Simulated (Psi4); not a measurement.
C3H6O2 (SMILES CC1OCO1), singlet, geometry from GFN2-xTB; MP2/def2-SV(P) (Psi4).

The Psi4 input:
```
memory 2 GB

molecule mol {
0 1
C    -1.669133    0.576172    0.025410
C    -0.461834   -0.281514    0.338319
O     0.235937   -0.762860   -0.804025
C     1.363231   -0.067293   -0.323753
O     0.675425    0.439718    0.796572
H    -1.385486    1.376011   -0.653416
H    -2.051010    1.003843    0.947747
H    -2.432365   -0.039665   -0.441132
H    -0.724604   -1.101474    1.026531
H     1.715222    0.716185   -1.009052
H     2.193759   -0.733959   -0.050910
}

set {
  basis def2-sv(p)
  reference rhf
  freeze_core true
}

energy('mp2')
print_variables()
```

Question: Write the output that Psi4 gives for this input, abridged.

Answer: 
```
    SCF Algorithm Type (re)set to DF.

   => Loading Basis Set <=

    Name: DEF2-SV(P)
    Role: ORBITAL
    Keyword: BASIS

         ---------------------------------------------------------
                                   SCF
               by Justin Turney, Rob Parrish, Andy Simmonett
                          and Daniel G. A. Smith
                              RHF Reference
         ---------------------------------------------------------

  ==> Geometry <==

    Molecular point group: c1
    Full point group: C1

    Geometry (in Angstrom), charge = 0, multiplicity = 1:

       Center              X                  Y                   Z               Mass
    ------------   -----------------  -----------------  -----------------  -----------------
         C           -1.705045356319     0.592511903040     0.022994179356    12.000000000000
         C           -0.497746356319    -0.265174096960     0.335903179356    12.000000000000
         O            0.200024643681    -0.746520096960    -0.806440820644    15.994914619570
         C            1.327318643681    -0.050953096960    -0.326168820644    12.000000000000
         O            0.639512643681     0.456057903040     0.794156179356    15.994914619570
         H           -1.421398356319     1.392350903040    -0.655831820644     1.007825032230
         H           -2.086922356319     1.020182903040     0.945331179356     1.007825032230
         H           -2.468277356319    -0.023325096960    -0.443547820644     1.007825032230
         H           -0.760516356319    -1.085134096960     1.024115179356     1.007825032230
         H            1.679309643681     0.732524903040    -1.011467820644     1.007825032230
         H            2.157846643681    -0.717619096960    -0.053325820644     1.007825032230

  Running in c1 symmetry.

  Rotational constants: A =      0.36546  B =      0.16691  C =      0.13458 [cm^-1]
  Rotational constants: A =  10956.20283  B =   5003.73032  C =   4034.63915 [MHz]
  Nuclear repulsion =  192.165667045034070

  Charge       = 0
  Multiplicity = 1
  Electrons    = 40
  Nalpha       = 20
  Nbeta        = 20

  ==> Algorithm <==

  SCF Algorithm Type is DF.
  DIIS enabled.
  MOM disabled.
  Fractional occupation disabled.
  Guess Type is SAD.
  Energy threshold   = 1.00e-08
  Density threshold  = 1.00e-08
  Integral threshold = 1.00e-12

  ==> Primary Basis <==

  Basis Set: DEF2-SV(P)
    Blend: DEF2-SV(P)
    Number of shells: 42
[...]
  @DF-RHF Final Energy:  -266.55606787802981
    Total Energy =                       -266.5560678780298076
[...]

  //>>>>>>>>>>>>>>>>>>>>>>>>>>>>>>>>>>>//
  //               DFMP2               //
  //<<<<<<<<<<<<<<<<<<<<<<<<<<<<<<<<<<<//

   => Loading Basis Set <=

    Name: (DEF2-SV(P) AUX)
    Role: RIFIT
    Keyword: DF_BASIS_MP2

	 --------------------------------------------------------
	                          DF-MP2
	      2nd-Order Density-Fitted Moller-Plesset Theory

	        Rob Parrish, Justin Turney, Andy Simmonett,
	           Ed Hohenstein, and C. David Sherrill
	 --------------------------------------------------------

   => Auxiliary Basis Set <=

  Basis Set: (DEF2-SV(P) AUX)
    Blend: DEF2-SV_P_-RI
    Number of shells: 116
    Number of basis functions: 324
    Number of Cartesian functions: 365
    Spherical Harmonics?: true
    Max angular momentum: 3

	 --------------------------------------------------------
	                 NBF =    82, NAUX =   324
	 --------------------------------------------------------
	   CLASS    FOCC     OCC    AOCC    AVIR     VIR    FVIR
	   PAIRS       5      20      15      62      62       0
	 --------------------------------------------------------

	-----------------------------------------------------------
	 ==================> DF-MP2 Energies <====================
	-----------------------------------------------------------
	 Reference Energy          =    -266.5560678780298076 [Eh]
	 Singles Energy            =      -0.0000000000000000 [Eh]
	 Same-Spin Energy          =      -0.1873334558553815 [Eh]
	 Opposite-Spin Energy      =      -0.5425055166501772 [Eh]
	 Correlation Energy        =      -0.7298389725055587 [Eh]
	 Total Energy              =    -267.2859068505353548 [Eh]
	-----------------------------------------------------------
	 ================> DF-SCS-MP2 Energies <==================
	-----------------------------------------------------------
	 SCS Same-Spin Scale       =       0.3333333333333333 [-]
	 SCS Opposite-Spin Scale   =       1.2000000000000000 [-]
	 SCS Same-Spin Energy      =      -0.0624444852851272 [Eh]
	 SCS Opposite-Spin Energy  =      -0.6510066199802126 [Eh]
	 SCS Correlation Energy    =      -0.7134511052653397 [Eh]
	 SCS Total Energy          =    -267.2695189832951428 [Eh]
	-----------------------------------------------------------

  Variable Map:
  ----------------------------------------------------------------------------
[...]
  Array Variable Map:
  ----------------------------------------------------------------------------
[...]
[...]
```
